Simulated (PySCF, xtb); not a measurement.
One start, two levels: [GeH2]+ (intended: bonds Ge1–H2, Ge1–H3), bond Ge1-H2 stretched by 0.5 A.

```xyz
3

Ge     0.1700     0.6122     0.6504
H      1.0735    -0.6632    -0.7687
H     -1.2434     0.0511     0.1183
```
Charge +1, spin multiplicity 2.

With GFN2-xTB in xtb the first stationary point (minimum) lies 11.2 kcal/mol below the start; the intended bonds are there; point group C2v.

Task: What does PBE-D3(BJ)/def2-SVP, unrestricted, density fitting (PySCF) give from the same start?

Result: The same connectivity: the first stationary point (minimum) lies 27.2 kcal/mol below the start; the intended bonds are there; point group C2v.
Distances (Å): Ge1–H2 1.577, Ge1–H3 1.577; angles (°): H2–Ge1–H3 120.4. GFN2-xTB: This xTB method has no spin polarisation; the multiplicity only sets the occupations.
PBE-D3(BJ): <S²> = 0.75. Bonds are judged by distance (1.2 times the sum of covalent radii, 1.32 for bridging hydrogen, 1.5 where pieces are held stiffly; atoms across a flat four-ring of two O, N, S or halogen bridges, and doubly bridged s-block atoms, are not joined).
